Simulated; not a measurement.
Someone proposes this structure and relaxes it. IrH5, multiplicity 1.

```xyz
6

Ir     0.0055    -0.0439    -0.0591
H      0.0118    -0.0180     1.6715
H      1.7097     0.0236    -0.4200
H     -0.0293     1.7010    -0.3419
H     -1.6871    -0.0005    -0.4005
H     -0.0106    -1.6623    -0.4500
```
Charge 0, spin multiplicity 1.

Q: Describe the outcome of relaxing it with CAM-B3LYP/def2-TZVP with def2 ECPs, unrestricted.

A: After 15 energy evaluations the energy has fallen by 73.8 kcal/mol and it rearranges, and the centre has three hydrides roughly at right angles to one another and the other two hydrogens opposite one of them, with a short H···H contact of 0.84 Å; an H2 unit (H3–H6 0.84 Å) sits side-on at Ir1. Against the intended bonding: Newly counted as bonds: H3–H6 (2.41 → 0.84 Å). The end point (Cs): first-order saddle, 71i cm⁻¹. The lowest imaginary mode moves mainly H6, H3.
Pushed off the saddle, the structure relaxes by a further 0.06 kcal/mol and the bonding stays the same: the H2 unit (H3–H6 0.84 Å) only turns about its bond to the metal and still sits side-on at Ir1. The largest angles at the centre are 171° and 162°. The end point (C1): minimum.

Final geometry:
```xyz
6

Ir     0.1123    -0.0883     0.4693
H     -0.5934     0.5728     1.7398
H      1.1291    -0.9004    -0.7839
H      0.1039     1.3074    -0.1675
H     -1.2989    -0.3637    -0.0706
H      0.4495    -0.6232    -1.1896
```

No other multiplicity that converged ends lower. At the end point <S²> = 0.00. Spin–orbit coupling is left out, which matters for heavy atoms. Bonds are judged by distance (1.2 times the sum of covalent radii, 1.32 for bridging hydrogen, 1.5 where pieces are held stiffly; atoms across a flat four-ring of two O, N, S or halogen bridges, and doubly bridged s-block atoms, are not joined).
